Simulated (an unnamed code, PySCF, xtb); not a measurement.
Gas-phase reaction R1 + 6 R2 → 9 P1, each structure at its B3LYP-D3(BJ)/def2-SVP stationary point, reached from a drawn start (curvature not checked).
R1, O9W3 (SMILES [O][W]1([O])[O][W]([O])([O])[O][W]([O])([O])[O]1) (charge 0, multiplicity 1):
```xyz
12

W     -1.706     1.147    -0.134
W      0.210    -1.358     1.534
W      1.496     0.211    -1.401
O     -1.946     2.680     0.581
O     -3.133     0.733    -0.980
O     -0.280    -2.995     1.504
O      0.907    -1.047     3.064
O      1.634    -0.658    -2.866
O      2.819     1.288    -1.303
O     -1.250    -0.177     1.170
O      1.425    -0.959     0.111
O     -0.176     1.134    -1.282
```
R2: F6W (SMILES [F][W]([F])([F])([F])([F])[F]), charge 0, multiplicity 1.
P1, F4OW (SMILES [O][W]([F])([F])([F])[F]) (charge 0, multiplicity 1, Z-matrix in Å and degrees):
```
W
O 1 1.6821
F 1 1.8629 2 105.13
F 1 1.8629 2 105.13 3 90.00
F 1 1.8629 2 105.13 4 -180.00
F 1 1.8629 2 105.13 4 90.00
```

```csv
level,reaction energy (kcal/mol)
GFN1-xTB,121.14
GFN2-xTB,123.91
HF/def2-SVP,-81.21
HF/def2-TZVPP,-71.52
HF/def2-QZVPP,-68.41
SVWN5/def2-TZVPP,-3.61
PBE/def2-TZVPP,-43.69
PBE-D3(BJ)/def2-TZVPP,-36.90
PBE-D4/def2-TZVPP,-35.56
BLYP/def2-TZVPP,-52.80
BLYP-D3(BJ)/def2-TZVPP,-36.78
BLYP-D4/def2-TZVPP,-36.75
r2SCAN/def2-TZVPP,-31.63
r2SCAN-D3(BJ)/def2-TZVPP,-29.32
r2SCAN-D4/def2-TZVPP,-29.38
B3LYP/def2-TZVPP,-54.32
B3LYP-D3(BJ)/def2-TZVPP,-40.45
B3LYP-D4/def2-TZVPP,-41.35
PBE0/def2-TZVPP,-50.49
PBE0-D3(BJ)/def2-TZVPP,-43.50
PBE0-D4/def2-TZVPP,-43.22
M06-2X/def2-TZVPP,-56.44
wB97X-V/def2-TZVPP,-46.17
wB97M-V/def2-TZVPP,-44.65
MP2/def2-SVP,-91.35
MP2/def2-TZVPP,-86.66
MP2/def2-QZVPP,-86.14
SCS-MP2/def2-SVP,-96.19
SCS-MP2/def2-TZVPP,-90.51
SCS-MP2/def2-QZVPP,-89.40
CCSD/def2-SVP,-78.45
CCSD(T)/def2-SVP,-67.98
```

P less R. No zero-point or thermal terms; singlets are restricted closed shells; no spin–orbit coupling. The spin states of the d-block species are the ones drawn and need not be the lowest.

Cores are frozen in the correlated methods.

The values were computed with the unnamed code (Gaussian orbitals); PySCF for M06-2X and the D3/D4 terms; xtb for the GFN methods. No computed number here is a measurement. Elements past Kr take the def2 small-core potentials, without spin–orbit coupling.

The unnamed code is a program for electronic structure.
